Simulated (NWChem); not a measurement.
Species: AlH4SF; SMILES of its parts S.[F][AlH2]

```xyz
7

Al    -0.6840    -0.9682     0.0163
H     -1.5447    -0.9272     1.3525
H     -1.3209    -0.9096    -1.4392
F      0.8369    -1.6619     0.1338
S      0.0885     1.5164     0.0959
H      0.9271     1.4315     1.1498
H      1.0863     1.4469    -0.8099
```
Atoms are numbered in this order, from 1.

Level: B3LYP/6-31G* (spherical d) (NWChem), optimised geometry, unscaled harmonic frequencies. 

```json
[
 {"frequency (cm⁻¹)": "115", "IR intensity (km/mol)": "7.4"},
 {"frequency (cm⁻¹)": "127", "IR intensity (km/mol)": "21.1"},
 {"frequency (cm⁻¹)": "207", "IR intensity (km/mol)": "29.1"},
 {"frequency (cm⁻¹)": "287", "IR intensity (km/mol)": "11.5"},
 {"frequency (cm⁻¹)": "443", "IR intensity (km/mol)": "0.7"},
 {"frequency (cm⁻¹)": "567", "IR intensity (km/mol)": "22.0"},
 {"frequency (cm⁻¹)": "604", "IR intensity (km/mol)": "75.5"},
 {"frequency (cm⁻¹)": "687", "IR intensity (km/mol)": "469.9"},
 {"frequency (cm⁻¹)": "770", "IR intensity (km/mol)": "48.3"},
 {"frequency (cm⁻¹)": "846", "IR intensity (km/mol)": "226.1"},
 {"frequency (cm⁻¹)": "1252", "IR intensity (km/mol)": "1.1"},
 {"frequency (cm⁻¹)": "1934", "IR intensity (km/mol)": "90.5"},
 {"frequency (cm⁻¹)": "1935", "IR intensity (km/mol)": "302.6"},
 {"frequency (cm⁻¹)": "2694", "IR intensity (km/mol)": "0.1"},
 {"frequency (cm⁻¹)": "2712", "IR intensity (km/mol)": "0.0"}
]
```

```
Item                                                                                Value
-----------------------------------------------------------------------  ----------------
zero-point energy                                                           21.7 kcal/mol
thermal correction to the enthalpy at 298.15 K (with zero-point energy)     26.1 kcal/mol
heat capacity Cv                                                         19.2 cal/(mol K)
entropy at 298.15 K and 1 atm (symmetry number 1)                        76.8 cal/(mol K)
dipole moment                                                                      3.60 D
```

Rigid rotor and harmonic oscillator.
